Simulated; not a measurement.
Reactions of `C=CC#N`.

Gas-phase electronic energies from the program, PBE0-D4/def2-TZVP geometries. CBS: MP2 limit from def2 TZ/QZ plus the TZ coupled-cluster correction, frozen cores. This one scheme is used for every species, atoms too. No spin–orbit coupling; open shells (•) take unrestricted orbitals. Spin–orbit coupling would lower the free atoms: a little for C. One conformer a species, not always the lowest.

**Question.** Order these by ΔE at CCSD(T)/CBS, lowest first. (An estimate is asked.)
A. `C=CC#N` + `F[SiH2]F` → `C=C[SiH](F)F` + `C#N`
B. `C=CC#N` + H₂S → `C=CS` + `C#N`
C. `C=CC#N` + `OBO` → `N#COBO` + ethylene
D. `C=CC#N` → `[H]/N=C/C#C`
E. `C=CC#N` + `[Cl][AlH][Cl]` → `N#[C][Al]([Cl])[Cl]` + ethylene
F. `C=CC#N` → 3 C• + 3 H• + N•
G. `C=CC#N` → `C=C=C=N`

**Answer.** E (-60.2 kJ/mol), A (-13.6 kJ/mol), B (+38.9 kJ/mol), C (+101.7 kJ/mol), D (+143.4 kJ/mol), G (+165.8 kJ/mol), F (+3177.0 kJ/mol).

Largest T1 diagnostic: 0.016, for `C=C=C=N`.

Wall times of runs on species here: PBE0-D4/def2-TZVP vibrational analysis (12 runs), 2.9 s to 3.5 min each. They ran on 2 to 4 threads of various AMD EPYC, Arm Neoverse and Intel Xeon processors (where recorded). Some shared hosts; development build.
